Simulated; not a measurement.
Saddle point of CH₇ClOSi, singlet (CH₅ClOSi ([CH3][O][SiH2][Cl]) + H₂ → SiH₃Cl ([SiH3][Cl]) + CH₄O ([CH3][OH]); bonds formed: Si1–H8, O2–H7; bonds broken: Si1–O2, H7–H8), PBE0-D4/def2-TZVP structure:

```
11
angstrom
Si -0.4919 0.6188 1.0429
O -0.0345 0.2686 -0.6843
C 0.2485 -1.0027 -1.2681
H -1.3850 -0.5826 1.0623
H -1.4187 1.7401 1.3358
Cl 0.7692 0.0740 2.6001
H 0.6796 1.0897 -0.3801
H 0.7018 1.7567 0.5321
H 1.2415 -1.3438 -0.9701
H -0.5019 -1.7116 -0.9189
H 0.1913 -0.9071 -2.3516
```

Energies are electronic, without zero-point energy. Barriers and step energies count from the start structure reached by relaxing down the imaginary mode; all methods use the PBE0-D4 structures, on which another method's saddle can fall below an end. Basis: def2-TZVPP, with def2-QZVPP for the basis limit; cores frozen in the correlated methods. B3LYP uses VWN-RPA correlation. Extrapolation: Hartree–Fock as exp(−7.88 √X), correlation as X^−2.97.

```
      method  barrier (kJ/mol)  step energy (kJ/mol)
       SPW92             155.2                  54.6
      PBE-D4             192.3                  62.7
     BLYP-D4             217.7                  73.8
   r2SCAN-D4                 ?                  71.0
      B97M-V             216.0                  70.0
     PBE0-D4             206.0                  62.2
    B3LYP-D4             225.7                  71.9
  r2SCAN0-D4                 ?                  68.7
    BHLYP-D4             242.5                  71.4
CAM-B3LYP-D4             226.5                  70.6
     wB97X-V                 ?                  67.0
     wB97M-V             221.7                  67.1
      B2PLYP             230.9                  72.1
    PBE-QIDH             220.4                  66.7
  RPA on PBE             231.2                  67.9
          HF             289.5                  72.4
         MP2             229.2                  75.8
        CCSD             238.6                  67.7
     CCSD(T)             230.4                  68.9
```

(1) Fill in the withheld barriers. (To be estimated.)

The T1 diagnostic stays at or below 0.012.

## Answers

(1) Computed: r2SCAN0-D4 217.2; r2SCAN-D4 209.0; wB97X-V 224.9 kJ/mol. Each is the energy of the saddle less that of the start structure, by the same method.

For comparison, the barrier by CCSD(T) at an estimated basis limit (MP2 extrapolated from triple and quadruple zeta, plus CCSD(T) − MP2 in triple zeta) is 229.3 kJ/mol.

Labels in which every atom is bracketed show which atoms are joined, not bond orders.

For scale, one of the runs: CCSD(T)/def2-TZVPP, 244 basis functions, launched by `dft run in.yaml --threads 4 --pin off --events-out ev --progress --plain --max-ram 9574MiB`. The run took 2.6 min on 4 CPU threads of an Intel Xeon (shared host), with 4.7 GiB of host memory at its peak.
